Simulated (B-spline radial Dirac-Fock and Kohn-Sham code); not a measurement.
These are calculated numbers from a B-spline atomic structure program; the model is configuration-average Dirac-Fock orbitals.

**Question.** This computed X-ray form factor belongs to an atom or ion in its tabulated ground configuration. Which?

| sin θ/λ (Å⁻¹) | f₀ |
| --- | --- |
| 0.1 | 46.695 |
| 0.15 | 46.318 |
| 0.4 | 42.475 |
| 0.45 | 41.393 |
| 0.5 | 40.238 |
| 0.7 | 35.180 |
| 1 | 27.707 |
| 1.2 | 23.620 |
| 2 | 15.115 |

**Answer.** Au³²⁺, with 47 electrons in [Kr] 4d10 4f1. f₀ tends to the number of electrons as s goes to zero, which the first rows give only roughly, and the rate of fall reflects the nuclear charge, 79.

**Question.** This computed X-ray form factor belongs to an atom or ion in its tabulated ground configuration. Which?

| sin θ/λ (Å⁻¹) | f₀ |
| --- | --- |
| 0.1 | 54.702 |
| 0.15 | 54.332 |
| 0.2 | 53.820 |
| 0.45 | 49.400 |
| 0.8 | 39.979 |
| 0.9 | 37.102 |
| 1.2 | 29.161 |
| 1.6 | 21.520 |
| 4 | 8.385 |

**Answer.** Th³⁵⁺, with 55 electrons in [Kr] 4d10 4f9. f₀ tends to the number of electrons as s goes to zero, which the first rows give only roughly, and the rate of fall reflects the nuclear charge, 90.

**Question.** This computed X-ray form factor belongs to an atom or ion in its tabulated ground configuration. Which?

```
sin θ/λ (Å⁻¹)      f₀
         0.06  24.862
         0.09  24.691
         0.25  22.762
         0.45  18.778
         0.55  16.602
         0.66  14.339
         1.19   7.686
         1.45   6.429
         2.59   3.672
```

**Answer.** Br¹⁰⁺, with 25 electrons in [Ar] 3d7. f₀ tends to the number of electrons as s goes to zero, which the first rows give only roughly, and the rate of fall reflects the nuclear charge, 35.

**Question.** This computed X-ray form factor belongs to an atom or ion in its tabulated ground configuration. Which?

```csv
sin θ/λ (Å⁻¹),f₀
0.05,25.983
0.25,25.586
0.35,25.196
1,20.346
1.2,18.415
1.8,12.910
2,11.394
3.5,5.753
6,3.218
```

**Answer.** Dy⁴⁰⁺, with 26 electrons in [Ar] 3d8. f₀ tends to the number of electrons as s goes to zero, which the first rows give only roughly, and the rate of fall reflects the nuclear charge, 66.
